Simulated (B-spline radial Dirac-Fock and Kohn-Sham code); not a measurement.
Elastic scattering of 33.9 keV electrons by atomic moscovium

The computed values come from a radial atomic solver: relativistic (Dirac) partial waves in the static field of the Dirac-Fock atom with Furness-McCarthy exchange, without polarisation or absorption potentials.

Input of the calculation (task.json; shells as n, l, electrons):

```json
{"items": [{
  "Z": 115,
  "q": 0,
  "cfg": [[1, 0, 2], [2, 0, 2], [2, 1, 6], [3, 0, 2], [3, 1, 6], [3, 2, 10], [4, 0, 2], [4, 1, 6], [4, 2, 10], [4, 3, 14], [5, 0, 2], [5, 1, 6], [5, 2, 10], [5, 3, 14], [6, 0, 2], [6, 1, 6], [6, 2, 10], [7, 0, 2], [7, 1, 3]],
  "A": 290,
  "rrms": 6.1036,
  "do": "elastic",
  "energies": [[33900.0, 0]],
  "theta": [5, 10, 15, 20, 25, 30, 35, 40, 45, 50, 55, 60, 65, 70, 75, 80, 85, 90, 95, 100, 105, 110, 115, 120, 125, 130, 135, 140, 145, 150, 155, 160, 165, 170, 175]
}]}
```

Command: `python xray2_run.py task.json out`

```tsv
θ (°)	dσ/dΩ (Å²/sr)	Sherman function
5	3.17	0.000
10	0.388	0.002
15	0.114	0.008
20	0.0463	0.010
25	0.0238	-0.001
30	0.0141	-0.026
35	0.00905	-0.054
40	0.00613	-0.073
45	0.00430	-0.070
50	0.00309	-0.039
55	0.00227	0.023
60	0.00169	0.112
65	0.00128	0.218
70	0.000988	0.325
75	0.000774	0.412
80	0.000619	0.455
85	0.000509	0.430
90	0.000434	0.322
95	0.000388	0.136
100	0.000365	-0.094
105	0.000362	-0.322
110	0.000375	-0.505
115	0.000401	-0.625
120	0.000436	-0.683
125	0.000479	-0.691
130	0.000526	-0.664
135	0.000576	-0.616
140	0.000626	-0.555
145	0.000675	-0.487
150	0.000720	-0.416
155	0.000761	-0.345
160	0.000796	-0.274
165	0.000824	-0.205
170	0.000845	-0.136
175	0.000858	-0.068
```

The total elastic cross section is 0.641 Å², the first transport cross section 0.0128 Å² and the second, weighted with (3/2) sin²θ, 0.0227 Å². The mean deflection is ⟨1 − cos θ⟩ = 0.0200, and 0.50 % of the collisions scatter beyond 90°.

On this grid of angles the cross section has a minimum near 105°.

Phase shifts modulo π (rad) for κ = −1 to −5: 1.200, -0.869, 1.138, 0.363, -0.198.
